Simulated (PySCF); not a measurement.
C4H14AlN (SMILES CN(C)C.[CH3][AlH2]), singlet, geometry from GFN2-xTB (such geometries of metal compounds can be far from the true shape), atoms displaced at random by about 0.08 Å a coordinate; TPSS/STO-3G, gradient in PySCF.

Input for PySCF:
```python
from pyscf import gto, scf, dft

mol = gto.Mole()
mol.atom = '''
    Al    0.21628711    0.96475230    1.15249379
    H     0.05425771   -0.24167008    2.26956738
    H     1.51938789    1.35859727    0.63140948
    C    -1.40732265    2.03462899    0.52379968
    H    -1.03403671    3.00798629    0.37209828
    H    -2.05094436    1.98802820    1.37534176
    H    -2.13213106    1.85785802   -0.30687112
    C     0.51105064    0.05268000   -1.73755044
    N     0.14299237   -0.64223441   -0.30291599
    C    -1.08231856   -1.44544528   -0.21826224
    C     1.35585639   -1.41047902    0.01621615
    H     0.59152467   -0.99494278   -2.38408632
    H     1.29969395    0.62420390   -1.78990601
    H    -0.44872886    0.60551273   -1.87091728
    H    -1.13873548   -1.73512654    0.80803971
    H    -1.01225900   -2.33379582   -0.92098930
    H    -1.66182144   -0.84013515   -0.62112199
    H     1.48294102   -2.31394777   -0.73901259
    H     2.39607933   -0.80318664   -0.01785050
    H     1.19442571   -1.90024923    0.93394437
'''
mol.basis = 'sto-3g'
mol.verbose = 4
mol.build()

mf = dft.RKS(mol)
mf.xc = 'tpss'
mf.conv_tol = 1e-11
mf.kernel()
g = mf.nuc_grad_method()
grad = g.kernel()
```

### Question
Predict the main parts of the log of this PySCF run.

### Answer

```
PySCF version 2.14.0

[INPUT] verbose = 4
[INPUT] num. atoms = 20
[INPUT] num. electrons = 58
[INPUT] charge = 0
[INPUT] spin (= nelec alpha-beta = 2S) = 0
[INPUT] symmetry False subgroup None
[INPUT] Mole.unit = angstrom
[INPUT] Symbol           X                Y                Z      unit          X                Y                Z       unit  Magmom
[INPUT]  1 Al     0.216287110000   0.964752300000   1.152493790000 AA    0.408723402174   1.823117625044   2.177897623362 Bohr   0.0
[INPUT]  2 H      0.054257710000  -0.241670080000   2.269567380000 AA    0.102532212046  -0.456690263702   4.288860769447 Bohr   0.0
[INPUT]  3 H      1.519387890000   1.358597270000   0.631409480000 AA    2.871226989081   2.567376753882   1.193190989654 Bohr   0.0
[INPUT]  4 C     -1.407322650000   2.034628990000   0.523799680000 AA   -2.659454377397   3.844891556200   0.989837939335 Bohr   0.0
[INPUT]  5 H     -1.034036710000   3.007986290000   0.372098280000 AA   -1.954046184646   5.684270274547   0.703163840622 Bohr   0.0
[INPUT]  6 H     -2.050944360000   1.988028200000   1.375341760000 AA   -3.875723137121   3.756828825912   2.599019254077 Bohr   0.0
[INPUT]  7 H     -2.132131060000   1.857858020000  -0.306871120000 AA   -4.029143765079   3.510842836127  -0.579902372339 Bohr   0.0
[INPUT]  8 C      0.511050640000   0.052680000000  -1.737550440000 AA    0.965745745384   0.099550772242  -3.283494459218 Bohr   0.0
[INPUT]  9 N      0.142992370000  -0.642234410000  -0.302915990000 AA    0.270216417202  -1.213647142672  -0.572428259851 Bohr   0.0
[INPUT] 10 C     -1.082318560000  -1.445445280000  -0.218262240000 AA   -2.045285657934  -2.731495707245  -0.412455856934 Bohr   0.0
[INPUT] 11 C      1.355856390000  -1.410479020000   0.016216150000 AA    2.562197241341  -2.665419052245   0.030644082295 Bohr   0.0
[INPUT] 12 H      0.591524670000  -0.994942780000  -2.384086320000 AA    1.117819622224  -1.880169363813  -4.505270202122 Bohr   0.0
[INPUT] 13 H      1.299693950000   0.624203900000  -1.789906010000 AA    2.456065611254   1.179574416885  -3.382432147613 Bohr   0.0
[INPUT] 14 H     -0.448728860000   0.605512730000  -1.870917280000 AA   -0.847974649588   1.144253224638  -3.535521260916 Bohr   0.0
[INPUT] 15 H     -1.138735480000  -1.735126540000   0.808039710000 AA   -2.151898185525  -3.278913952064   1.526973749673 Bohr   0.0
[INPUT] 16 H     -1.012259000000  -2.333795820000  -0.920989300000 AA   -1.912892277126  -4.410234930455  -1.740417540655 Bohr   0.0
[INPUT] 17 H     -1.661821440000  -0.840135150000  -0.621121990000 AA   -3.140387389530  -1.587625341120  -1.173750451045 Bohr   0.0
[INPUT] 18 H      1.482941020000  -2.313947770000  -0.739012590000 AA    2.802352386683  -4.372727551848  -1.396531397705 Bohr   0.0
[INPUT] 19 H      2.396079330000  -0.803186640000  -0.017850500000 AA    4.527933706431  -1.517802776510  -0.033732556187 Bohr   0.0
[INPUT] 20 H      1.194425710000  -1.900249230000   0.933944370000 AA    2.257137468039  -3.590950613116   1.764899074879 Bohr   0.0

nuclear repulsion = 320.975035719547
number of shells = 34
number of NR pGTOs = 144
number of NR cGTOs = 48
basis = sto-3g
ecp = {}

******** <class 'pyscf.dft.rks.RKS'> ********
method = RKS
initial guess = minao
damping factor = 0
level_shift factor = 0
DIIS = <class 'pyscf.scf.diis.CDIIS'>
diis_start_cycle = 1
diis_space = 8
diis_damp = 0
SCF conv_tol = 1e-11
SCF conv_tol_grad = None
SCF max_cycles = 50
direct_scf = True
direct_scf_tol = 1e-13
XC library pyscf.dft.libxc version 7.1.2
    S. Lehtola, C. Steigemann, M. J. T. Oliveira, and M. A. L. Marques,  SoftwareX 7, 1–5 (2018)
XC functionals = tpss
    J. Tao, J. P. Perdew, V. N. Staroverov, and G. E. Scuseria,  Phys. Rev. Lett. 91, 146401 (2003)
    J. P. Perdew, J. Tao, V. N. Staroverov, and G. E. Scuseria,  J. Chem. Phys. 120, 6898 (2004)
    J. Tao, J. P. Perdew, V. N. Staroverov, and G. E. Scuseria,  Phys. Rev. Lett. 91, 146401 (2003)
    J. P. Perdew, J. Tao, V. N. Staroverov, and G. E. Scuseria,  J. Chem. Phys. 120, 6898 (2004)
radial grids:
    Treutler-Ahlrichs [JCP 102, 346 (1995); DOI:10.1063/1.469408] (M4) radial grids

becke partition: Becke, JCP 88, 2547 (1988); DOI:10.1063/1.454033
pruning grids: <function nwchem_prune>
grids dens level: 3
symmetrized grids: False
atomic radii adjust function: <function treutler_atomic_radii_adjust>
small_rho_cutoff = 0
Set gradient conv threshold to 3.16228e-06
Initial guess from minao.
tot grids = 226872
init E= -452.264454970677
  HOMO = -0.290874195524491  LUMO = 0.0369766485009533  gap/eV = 8.92128
cycle= 1 E= -452.426626424792  delta_E= -0.162  |g|= 0.407  |ddm|= 5.02
  HOMO = -0.0468972446696514  LUMO = 0.161736158752923  gap/eV = 5.67720
cycle= 2 E= -452.408731550598  delta_E= 0.0179  |g|= 0.475  |ddm|= 1.24
  HOMO = -0.110600201233217  LUMO = 0.135952968493566  gap/eV = 6.70905
cycle= 3 E= -452.480857734575  delta_E= -0.0721  |g|= 0.0584  |ddm|= 0.71
  HOMO = -0.111093693451541  LUMO = 0.138854682113854  gap/eV = 6.80144
cycle= 4 E= -452.481817264835  delta_E= -0.00096  |g|= 0.0242  |ddm|= 0.102
  HOMO = -0.110684895553996  LUMO = 0.138904733358294  gap/eV = 6.79168
cycle= 5 E= -452.481992759948  delta_E= -0.000175  |g|= 0.00375  |ddm|= 0.0349
  HOMO = -0.111302499535359  LUMO = 0.139077435127043  gap/eV = 6.81319
cycle= 6 E= -452.481998219129  delta_E= -5.46e-06  |g|= 0.00081  |ddm|= 0.00727
  HOMO = -0.111223591628147  LUMO = 0.138972879264686  gap/eV = 6.80819
cycle= 7 E= -452.481998469338  delta_E= -2.5e-07  |g|= 0.000117  |ddm|= 0.0014
  HOMO = -0.111223083412349  LUMO = 0.138983564512981  gap/eV = 6.80847
cycle= 8 E= -452.481998473592  delta_E= -4.25e-09  |g|= 4.34e-05  |ddm|= 0.000222
  HOMO = -0.111225676678903  LUMO = 0.138980506560787  gap/eV = 6.80846
cycle= 9 E= -452.481998474208  delta_E= -6.16e-10  |g|= 4.44e-06  |ddm|= 6.42e-05
  HOMO = -0.111225248465816  LUMO = 0.138979720822242  gap/eV = 6.80842
cycle= 10 E= -452.481998474214  delta_E= -6.48e-12  |g|= 8.04e-07  |ddm|= 9.5e-06
  HOMO = -0.11122509153776  LUMO = 0.138979835405382  gap/eV = 6.80842
Extra cycle  E= -452.481998474214  delta_E=    0  |g|= 6.46e-07  |ddm|= 2.44e-06
converged SCF energy = -452.481998474214

******** <class 'pyscf.grad.rks.Gradients'> for <class 'pyscf.dft.rks.RKS'> ********
unit = Eh/Bohr
grid_response = False
--------------- RKS gradients ---------------
         x                y                z
0 Al     0.0566211059     0.0651774406     0.0167881636
1 H    -0.0039944540    -0.0447650813     0.0189471104
2 H    -0.0219236532    -0.0159416833    -0.0034881084
3 C    -0.0189633828     0.0524149398    -0.0025566272
4 H    -0.0047190099    -0.0450139178    -0.0008386895
5 H     0.0178168237    -0.0158040552    -0.0267906264
6 H    -0.0207269087     0.0129145505     0.0018204149
7 C     0.1782984834     0.1827569671    -0.0067187885
8 N    -0.0847662576    -0.0997656883     0.0028799817
9 C    -0.1408501926     0.1472984048    -0.0092778956
10 C    -0.0775395412     0.0393591309     0.0611128751
11 H     0.0027527084    -0.0713982011    -0.0159323102
12 H    -0.1206493489    -0.0788867138    -0.0076391828
13 H    -0.0104610805    -0.0002411761     0.0208069052
14 H     0.0194742089     0.0063605466    -0.0278590132
15 H     0.0022155864    -0.0046964840    -0.0164700657
16 H     0.1684930555    -0.1326807441     0.0716886360
17 H     0.0024305427    -0.0339106464    -0.0199194547
18 H     0.0577631249     0.0224784847    -0.0060808822
19 H    -0.0012458448     0.0143511787    -0.0505107178
----------------------------------------------
```
